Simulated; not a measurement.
Computed with an electronic-structure code on PBE0-D4/def2-TZVP structures; ΔE is electronic, products minus reactants. CCSD(T)/CBS is the MP2 limit (def2-TZVPP, def2-QZVPP) plus CCSD(T) − MP2 in def2-TZVPP, frozen cores. This one scheme is used for every species. Functionals use def2-TZVPP. For Se outer-core shells are correlated without core-valence functions, which leaves a few kJ/mol of doubt a bond. Scalar relativity is left out up to krypton. One conformer a species, not always the lowest. Close contacts that the SMILES don't draw, and that count in the energies: H···Al 1.94 Å in `B[Se][AlH][CH3]`.

Reaction (formal exchange of groups at the Se–Al bond): `B[Se][AlH][CH3]` + `C=O` → `B[Se]C=O` + `[CH3][AlH2]`

| level | ΔE (kJ/mol) | difference from CCSD(T)/CBS |
| --- | --- | --- |
| PBE-D4 | 116.8 | -18.5 |
| r2SCAN-D4 | 122.2 | -13.1 |
| ωB97X-V | 123.3 | -12.0 |
| ωB97M-V | 128.0 | -7.3 |
| PBE0 | 125.2 | -10.1 |
| SCS-MP2/def2-TZVPP | 127.5 | -7.8 |
| CCSD/def2-TZVPP | 129.5 | -5.8 |
| SCS-MP2/def2-QZVPP | 130.4 | -4.9 |
| MP2/CBS(def2) | 138.9 | 3.6 |
| CCSD/CBS(def2) | 135.3 | 0.0 |
| CCSD(T)/CBS | 135.3 | 0 |

Largest T1 diagnostic among the species: 0.016.

The D4 term adds +3.9 kJ/mol with B3LYP and +2.4 kJ/mol with PBE0; it sums over pairs of atoms, weighted by their polarisabilities, and B3LYP, whose exchange is more repulsive, gets the larger term. In def2-TZVPP, CCSD(T) changes the Hartree–Fock value by +12.1 kJ/mol (the triples alone add +0.0 kJ/mol) and MP2 changes it by +15.7 kJ/mol. From PBE to PBE0 (25 % exact exchange), in def2-TZVPP and without D4, ΔE moves by +10.8 kJ/mol.

B3LYP here is the variant with VWN-RPA as its local correlation; programs differ in this.

CCSD(T)/CBS has its own doubt, a few kJ/mol and more with outer-core shells, so smaller differences from it don't rank the levels.

Wall-clock times of runs on species here (4 to 10 atoms): PBE-D4/def2-TZVPP single point (4 runs), 0.4 to 3.5 s each on 2 to 4 threads; B97M-V/def2-TZVPP single point (3 runs), 1.1 to 15 s each on 2 threads; PBE0-D4/def2-TZVP relaxation (4 runs), 4.1 s to 1.8 min each on 2 to 4 threads; CCSD(T)/def2-QZVPP single point (2 runs), 7 s to 6.2 min each on 2 threads. They ran on Arm Neoverse V1 or Arm Neoverse V2 (where recorded). Some hosts were shared, and the program was a development build.
